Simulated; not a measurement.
Tc+, 42 electrons, occupied as [Kr] 4d5 5s1. Method: Dirac Kohn-Sham, PW91, spin-unpolarised, spherical densities, point nucleus; open shells are shared between the two j in proportion to 2j + 1; computed with a radial shooting solver on a logarithmic mesh with Libxc functionals.

Unscreened Slater integrals over Kohn-Sham orbitals (eV). Large and small components are both included. Empty in this configuration: 5p1/2.

integral,value
"F0(5s1/2,5s1/2)",8.0909
"F0(5s1/2,4d5/2)",9.6984
"G2(5s1/2,4d5/2)",2.0245
"F0(5s1/2,4d3/2)",9.7181
"G2(5s1/2,4d3/2)",1.9777
"F0(5s1/2,4p3/2)",10.186
"G1(5s1/2,4p3/2)",0.69377
"F0(5s1/2,5p1/2)",7.1159
"G1(5s1/2,5p1/2)",4.5619
"F0(4d5/2,4d5/2)",14.780
"F2(4d5/2,4d5/2)",7.2725
"F4(4d5/2,4d5/2)",4.7081
"F0(4d5/2,4d3/2)",14.861
"F2(4d5/2,4d3/2)",7.3139
"G2(4d5/2,4d3/2)",7.3115
"G4(4d5/2,4d3/2)",4.7343
"F0(4d5/2,4p3/2)",17.072
"F2(4d5/2,4p3/2)",8.1763
"G1(4d5/2,4p3/2)",10.124
"G3(4d5/2,4p3/2)",6.1441
"F0(4d5/2,5p1/2)",8.0351
"G3(4d5/2,5p1/2)",0.96563
"F0(4d3/2,4d3/2)",14.944
"F2(4d3/2,4d3/2)",7.3570
"F0(4d3/2,4p3/2)",17.196
"F2(4d3/2,4p3/2)",8.2707
"G1(4d3/2,4p3/2)",10.274
"G3(4d3/2,4p3/2)",6.2371
"F0(4d3/2,5p1/2)",8.0462
"G1(4d3/2,5p1/2)",1.2118
"F0(4p3/2,4p3/2)",20.736
"F2(4p3/2,4p3/2)",10.877
"F0(4p3/2,5p1/2)",8.3122
"G2(4p3/2,5p1/2)",0.40382
"F0(5p1/2,5p1/2)",6.4602

Cost: the run behind this took 0.21 s on one thread (processor not recorded).
